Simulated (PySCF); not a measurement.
The isolated species Cu(SMe2)Br, `C[S](C)->[Cu][Br]` is ionised with synchrotron light (hν = 2600.0 eV). Calculated photoelectron kinetic energies of its computed core levels, recoil neglected:

```json
{"line": "1", "kinetic energy (eV)": "2307.92"}
{"line": "2", "kinetic energy (eV)": "1662.11"}
{"line": "3", "kinetic energy (eV)": "1641.44"}
{"line": "4", "kinetic energy (eV)": "121.28"}
```

Level of theory: delta-SCF UKS SCAN, pcX-2 on the ionised atom (unc-x2c-TZVPall on a metal), pcseg-1 elsewhere, spin-free X2C in PySCF.

Question: Convert to binding energies and name the level and atom behind each line. Bonds: Cu1–S2, Cu1–Br11, S2–C3, S2–C4. Hydrogens: H5, H6, H7 on C3; H8, H9, H10 on C4.

Answer: Against the vacuum level, binding energy = hν − kinetic energy.

| line | binding energy (eV) | level | atoms | environment |
| --- | --- | --- | --- | --- |
| 1 | 292.08 | C 1s | C3/C4 | carbon bonded to S and 3 H |
| 2 | 937.89 | Cu 2p3/2 | Cu1 | copper bonded to Br and S |
| 3 | 958.56 | Cu 2p1/2 | Cu1 | copper bonded to Br and S |
| 4 | 2478.72 | S 1s | S2 | sulfur bonded to 2 C and Cu |

Question: Express the binding energy of Cu 2p3/2 of Cu1 in atomic units and per mole.

Answer: 937.89 eV = 34.4668 Eh = 90493 kJ/mol.

Other core shells, valence and Auger electrons aren't listed. One atom of each set of topologically equivalent atoms was ionised and stands for the set; in this conformer not all members are related by symmetry, and their own values weren't computed. Not every level is listed. Spin–orbit coupling isn't in the SCF: each 2p doublet comes from a relaxed spin-free hole plus a matrix of the shell (mean-field spin–orbit coupling and the ground-state 2p splitting), with 2p3/2 averaged over its two sublevels. 2p1/2 minus 2p3/2 (ligand field included): Cu 20.66 eV. Satellites of the metal's 2p lines aren't described. No level of bromine is listed. Isolated species at its PBE0-D3(BJ)/def2-SVP geometry, gas phase. Metal 2p energies of this one-determinant scheme are less reliable than its 1s energies.

On Intel Xeon at 2.70 GHz, one thread, on a shared host, this took 53 s wall and 0.67 GiB of memory at its peak.
